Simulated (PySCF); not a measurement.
C3H9Ga, charge +1, quartet, geometry from GFN2-xTB of the parent state (such geometries of metal compounds can be far from the true shape) (a state made from the parent by changing its charge; the spin is typed, not shown lowest).

Here is a job for PySCF.
```python
from pyscf import gto, scf

mol = gto.Mole()
mol.atom = '''
    Ga    0.00000529    0.00007777    0.00001707
    C    -1.41606143   -1.46777541   -0.15992464
    H    -1.48153476   -1.83989675   -1.18661644
    H    -2.40675752   -1.08845087    0.10745406
    H    -1.19263554   -2.31657722    0.49209008
    C    -0.18761026    1.72486456   -1.08412653
    H     0.68547600    1.88408692   -1.72381582
    H    -0.26582509    2.59518349   -0.42578806
    H    -1.07487761    1.70536745   -1.72277656
    C     1.60364150   -0.25727270    1.24402790
    H     2.25803039    0.61864670    1.24542668
    H     2.20028467   -1.12270684    0.94083315
    H     1.27785633   -0.43696259    2.27280363
'''
mol.basis = '6-31g'
mol.charge = 1
mol.spin = 3
mol.verbose = 4
mol.build()

mf = scf.UHF(mol)
mf.kernel()
```

Problem. What does this run give for the number of basis functions, <S^2>, total energy, Mulliken (on the basis functions themselves) charges in atom order?

Solution. 
- number of basis functions: 72
- <S^2>: 3.789
- total energy: -2041.246071 Ha
- Mulliken (on the basis functions themselves) charges in atom order: Ga1 0.49, C2 -0.65, H3 0.28, H4 0.28, H5 0.27, C6 -0.65, H7 0.28, H8 0.28, H9 0.27, C10 -0.65, H11 0.27, H12 0.28, H13 0.28

These values belong to the state on which the SCF converged, which isn't shown to be the lowest.
